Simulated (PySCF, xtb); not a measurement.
C₅H₇F, SMILES C1C(=C(C)C1)F.

xtb 6.7.1 with GFN2-xTB at its own geometry gives an orbital gap of 4.95 eV and a dipole moment of 2.37 D.

Geometry optimised at PBE0-D3(BJ)/def2-SVP. This is a generated structure with no PubChem entry under its InChIKey; it may be hypothetical.

Problem. What does ωB97X/def2-TZVP (PySCF) give? (Estimate from the structure and the level; the computed values follow.)

Solution. gap 12.14 eV (levels -8.96 and 3.18 eV), dipole 1.50 D.
